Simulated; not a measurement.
C6H17NSi, charge +1, doublet, at a GFN2-xTB geometry (a state made from the parent by changing its charge; the spin is typed, not shown lowest). Base run: MP2/STO-3G.

The program was given this input:
Input:
```yaml
crystal:
  periodic: [false, false, false]
  atoms:
    - {symbol: Si, position_ang: [-0.01280365, 2.18879526, -0.18627917]}
    - {symbol: N, position_ang: [0.02188909, 0.41201922, 0.05399972]}
    - {symbol: C, position_ang: [-1.25029624, -0.20089596, 0.27919509]}
    - {symbol: C, position_ang: [-1.60004484, -1.29130814, -0.74056402]}
    - {symbol: C, position_ang: [-1.42851966, -0.73997774, 1.71408142]}
    - {symbol: C, position_ang: [1.25981068, -0.28105033, -0.05624971]}
    - {symbol: C, position_ang: [1.59330711, -0.50713150, -1.55674238]}
    - {symbol: C, position_ang: [1.44402728, -1.57066339, 0.72462556]}
    - {symbol: H, position_ang: [1.37622806, 2.57807104, -0.38024368]}
    - {symbol: H, position_ang: [-0.60717396, 2.66359622, 1.06302803]}
    - {symbol: H, position_ang: [-0.87901816, 2.37253359, -1.34876903]}
    - {symbol: H, position_ang: [-1.98432013, 0.60553657, 0.16200038]}
    - {symbol: H, position_ang: [-0.97304555, -2.17269811, -0.65297651]}
    - {symbol: H, position_ang: [-2.62843927, -1.59569639, -0.56350001]}
    - {symbol: H, position_ang: [-1.52224493, -0.89469222, -1.74955941]}
    - {symbol: H, position_ang: [-0.96311608, -1.70990601, 1.84720966]}
    - {symbol: H, position_ang: [-2.49340687, -0.84537688, 1.90229303]}
    - {symbol: H, position_ang: [-1.01760649, -0.03709723, 2.43362875]}
    - {symbol: H, position_ang: [2.02272035, 0.42960777, 0.29364505]}
    - {symbol: H, position_ang: [0.93507282, -1.26376061, -1.97198634]}
    - {symbol: H, position_ang: [1.48063350, 0.41468404, -2.12064841]}
    - {symbol: H, position_ang: [2.62189953, -0.84607625, -1.63594491]}
    - {symbol: H, position_ang: [1.28686254, -1.40014775, 1.78641229]}
    - {symbol: H, position_ang: [2.46914550, -1.90638712, 0.58580249]}
    - {symbol: H, position_ang: [0.79213049, -2.37329626, 0.39344317]}
basis:
  gaussian:
    orbitals: STO-3G
total_charge: 1
magnetization: {spin_polarized: true, initial_magnetization: 1}
correlation: {method: mp2}
```

Each row names what was changed in the base input (with any setting that the change needs).

```csv
change,ΔE vs base (mEh),MP2 correlation (Eh),basis functions,core-seconds (rough)
base,0.000,-0.38837,61,2
method = bccd_t,-134.1,-0.38837,61,20
"fitting = cc-pVTZ-JKFIT (mean field), cc-pVTZ-RIFIT (correlation)",-0.076,-0.38834,61,2
method = ccsd,-129.4,-0.38837,61,8
method = rpa,-140.6,-,61,3
electrons = outside_noble_gas,0.000,-0.38837,61,3
electrons = all,-6.825,-0.39520,61,2
accuracy = high,-0.064,-0.38837,61,4
lower_state_search = off,0.000,-0.38837,61,2
method = bccd,-129.1,-0.38837,61,10
```
